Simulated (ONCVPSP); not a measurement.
# Building the ONCV potential for ytterbium (Yb) (revPBE, fully relativistic).

Input for ONCVPSP 4.0.1:

```
# ATOM AND REFERENCE CONFIGURATION
# atsym  z   nc   nv     iexc    psfile
  Yb 70.00   10    4  -102130      upf
#
#   n    l    f
    1    0    2.00
    2    0    2.00
    2    1    6.00
    3    0    2.00
    3    1    6.00
    3    2   10.00
    4    0    2.00
    4    1    6.00
    4    2   10.00
    5    0    2.00
    4    3   13.00
    5    1    6.00
    5    2    1.00
    6    0    2.00
#
# PSEUDOPOTENTIAL AND OPTIMIZATION
# lmax
    3
#
#   l,   rc,      ep,       ncon, nbas, qcut
    0    2.30    0.00    4    7    2.70
    1    1.40    0.00    4    8    5.20
    2    2.65    0.00    3    7    4.90
    3    0.60    0.00    3    8   16.60
#
# LOCAL POTENTIAL
# lloc, lpopt,  rc(5),   dvloc0
    4    4    0.40    3.00
#
# VANDERBILT-KLEINMAN-BYLANDER PROJECTORs
# l, nproj, debl
    0    2    2.20
    1    2    2.80
    2    2    3.20
    3    3    1.40
#
# MODEL CORE CHARGE
# icmod, fcfact, rcfact
    0    0.00    0.00
#
# LOG DERIVATIVE ANALYSIS
# epsh1, epsh2, depsh
   -3.00    5.00    0.02
#
# OUTPUT GRID
# rlmax, drl
    6.00    0.01
#
# TEST CONFIGURATIONS
# ncnf
    4
# nvcnf
#   n    l    f
    4
    4    3   14.00
    5    1    6.00
    5    2    0.00
    6    0    2.00
#
    4
    4    3   14.00
    5    1    6.00
    5    2    0.00
    6    0    1.00
#
    4
    4    3   14.00
    5    1    6.00
    5    2    0.00
    6    0    0.00
#
    4
    4    3   14.00
    5    1    6.00
    5    2    1.00
    6    0    0.00
#
```

Command:

```bash
oncvpspr.x < Yb.dat > Yb.out
```

The program printed (shortened: citation, most of the input echo, consistency checks and plot data are left out):

```
ONCVPSP  (Optimized Norm-Conservinng Vanderbilt PSeudopotential)
relativistic version 4.0.1

#   n    l    f        energy (Ha)
    1    0    2.00    -2.2482188D+03
    2    0    2.00    -3.8089467D+02
    2    1    6.00    -3.2477222D+02    -3.6324877D+02
    3    0    2.00    -8.6085306D+01
    3    1    6.00    -7.0146380D+01    -7.8312831D+01
    3    2   10.00    -5.5162914D+01    -5.6946587D+01
    4    0    2.00    -1.7165735D+01
    4    1    6.00    -1.2168809D+01    -1.4021338D+01
    4    2   10.00    -6.6647869D+00    -7.0029268D+00
    5    0    2.00    -2.1761520D+00
    4    3   13.00    -3.2916820D-01    -3.8027422D-01
    5    1    6.00    -1.0721292D+00    -1.3094293D+00
    5    2    1.00    -6.2406741D-02    -7.3845245D-02
    6    0    2.00    -1.6650322D-01

Reference configufation results
  iterations    40
  all-electron total energy (Ha)   -1.40761038D+04

Begin loop to  construct optimized pseudo wave functions
and semi-local pseudopoentials for all angular momenta

   Wellstate for l =  0  n =  8 kap= -1
     eigenvalue =   2.0335
     asymptotic potential =   2.5335
     half-point radius =  4.5466

Calculating optimized projector #   1

 for l=   0

    Fraction of norm inside rc  0.118446
    Optimizing pswf for qcut=   2.70 a_B^-1,  ecut=   3.64 Ha

optimize: ERROR ps0norm > uunorm, code will stop
```

The run stopped because the continuity conditions at rc already need more norm inside rc than the all-electron wave has, so norm conservation cannot be met.

The run took about 0.46 s on one core of a shared server CPU.
